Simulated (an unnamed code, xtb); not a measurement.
One start relaxed at several levels (xtb for GFN2-xTB, else the unnamed code in def2-TZVP; the unnamed code runs restricted): hexafluoroethane (intended: SMILES FC(F)(F)C(F)(F)F), torsions set: F1-C2-C5-F6 = 90 deg.

```xyz
8

F     -0.1016     0.3096    -1.7288
C      0.0606     0.6331    -0.4516
F     -0.8650     1.5259    -0.1236
F      1.2556     1.1942    -0.3092
C     -0.0606    -0.6323     0.4523
F      1.1283    -1.2020     0.6147
F     -0.5378    -0.3092     1.6475
F     -0.8797    -1.5196    -0.1013
```
Charge 0, spin multiplicity 1.

Bonds are judged by distance (1.2 times the sum of covalent radii, 1.32 for bridging hydrogen, 1.5 where pieces are held stiffly; atoms across a flat four-ring of two O, N, S or halogen bridges, and doubly bridged s-block atoms, are not joined).

```
level        first stationary point  lowering from it (kcal/mol)  final structure  point group  C–C bonds (Å)  C–F bonds (Å)  lowest mode (cm⁻¹)  rough cost (core-s, shared machine)
-----------  ----------------------  ---------------------------  ---------------  -----------  -------------  -------------  ------------------  -----------------------------------
GFN2-xTB                    minimum                          0.0       same bonds          D3d          1.559          1.328                  37                                    -
PBE0-D3(BJ)                 minimum                          0.0       same bonds          D3d            [?]            [?]                  66                                  900
```

Estimate the withheld PBE0-D3(BJ) entries.


- PBE0-D3(BJ), C–C bonds (Å): 1.549
- PBE0-D3(BJ), C–F bonds (Å): 1.325
